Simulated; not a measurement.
Two members of one family ((ring)TiCl3), computed with an electronic-structure code in the gas phase. The two geometries come from different levels. Binding counts from free atoms in the multiplicity of their measured ground term, without zero-point energy. Names give formal oxidation states. A dash marks a value that wasn't run or was left out as unsound. The structures are stationary points that may keep the symmetry of their start. Remarks come from the PBE and PBE0 runs and from stability tests at other levels; not every state was tested. HOMO above LUMO (over both spins in singlets and doublets, within one spin in higher multiplets; at PBE or PBE0), or a gap under 0.15 eV within one spin, warns that the state may not be the lowest or that an electron is smeared out.

First: Ti(C5H4CH2OH)Cl3 (singlet, charge 0, r2SCAN-D4/def2-SVP geometry).

Cartesian coordinates in Å:
```
Ti 1.115 -0.375 1.191
C -0.606 0.014 -0.341
C -2.001 -0.474 -0.062
O -2.967 0.270 -0.775
C -0.087 1.289 0.027
C 1.262 1.361 -0.398
C 1.580 0.144 -1.065
C 0.428 -0.677 -1.044
H -2.055 -1.561 -0.268
H -2.235 -0.336 1.007
H -2.780 0.160 -1.718
H -0.626 2.047 0.596
H 1.956 2.180 -0.202
H 2.557 -0.125 -1.467
H 0.360 -1.698 -1.423
Cl 0.496 -2.490 1.462
Cl 0.294 0.630 2.987
Cl 3.309 -0.360 1.494
```

| level | HOMO (eV) | LUMO (eV) | gap (eV) | vertical IE (eV) | vertical triplet (eV) | binding per atom (eV) |
| --- | --- | --- | --- | --- | --- | --- |
| PBE-D4/def2-SVP | -6.35 | -3.70 | 2.65 | – | – | 4.81 |
| PBE-D4/def2-TZVP | -6.58 | -3.81 | 2.77 | 8.90 | 2.99 | – |
| r2SCAN-D4/def2-TZVP | -6.87 | -3.81 | 3.06 | – | 2.94 | – |
| B3LYP-D4/6-31G | -7.65 | -3.38 | 4.27 | – | – | 4.38 |
| PBE0-D4/def2-TZVP | -7.79 | -2.96 | 4.84 | 9.37 | 2.85 | 4.60 |

Metal–donor distances: 5 × C 2.34 to 2.36 Å, 3 × Cl 2.22 Å. Remarks: gap within one spin near zero at PBE or PBE0 (+1 doublet), gap within one spin near zero at PBE or PBE0 (triplet).

Second: Ti(C5H4vinyl)Cl3 (singlet, charge 0, PBE-D4/def2-SVP geometry).

Cartesian coordinates in Å:
```
Ti 1.0921 0.1844 1.1602
C -0.4897 -0.3246 -0.5281
C 0.0256 -0.5802 -1.8709
C 0.2174 0.3489 -2.8316
C -0.6206 -1.3155 0.5054
C -1.0492 -0.6757 1.6964
C -1.2005 0.7178 1.4170
C -0.8594 0.9360 0.0568
H 0.2783 -1.6342 -2.0809
H 0.6135 0.0672 -3.8182
H 0.0062 1.4177 -2.6656
H -0.3749 -2.3778 0.3931
H -1.1909 -1.1524 2.6740
H -1.4740 1.4922 2.1442
H -0.8415 1.9066 -0.4486
Cl 2.4507 -1.5140 0.7118
Cl 1.3798 0.5754 3.3233
Cl 2.0371 1.9284 0.1617
```

Task: What does the change do? Estimate second minus first.

Result: 
| level | Δ HOMO (eV) | Δ LUMO (eV) | Δ gap (eV) | Δ vertical IE (eV) | Δ vertical triplet (eV) | Δ binding per atom (eV) |
| --- | --- | --- | --- | --- | --- | --- |
| PBE-D4/def2-SVP | 0.26 | 0.05 | -0.20 | – | – | 0.14 |
| PBE-D4/def2-TZVP | 0.39 | 0.06 | -0.33 | -0.41 | -0.48 | – |
| r2SCAN-D4/def2-TZVP | 0.48 | 0.06 | -0.42 | – | -0.52 | – |
| B3LYP-D4/6-31G | 0.64 | 0.13 | -0.51 | – | – | 0.18 |
| PBE0-D4/def2-TZVP | 0.61 | 0.03 | -0.57 | -0.65 | -0.44 | 0.14 |

Metal–donor distances: 5 × C 2.36 to 2.37 Å, 3 × Cl 2.22 Å. Remarks: restricted SCF unstable in HF.

Wall-clock times with 18 atoms in the input: PBE-D4/def2-SVP single point (2 runs), 4.4 to 6.5 s each; B3LYP-D4/6-31G single point (2 runs), 4.7 to 6.5 s each; PBE-D4/def2-TZVP single point (7 runs), 10 to 58 s each; r2SCAN-D4/def2-SVP relaxation, 38 s; r2SCAN-D4/def2-TZVP single point (4 runs), 18 s to 2.1 min each; PBE-D4/def2-SVP relaxation, 64 s; PBE0-D4/def2-TZVP single point (7 runs), 22 s to 3.1 min each. They ran on 4 threads of Arm Neoverse V1 or Arm Neoverse V2. Launch command: `dft run in.yaml --threads 4 --pin off --events-out ev --progress --plain --max-ram 6963MiB`. Each time covers all that its run computed. The hosts were shared, and the program was a development build.
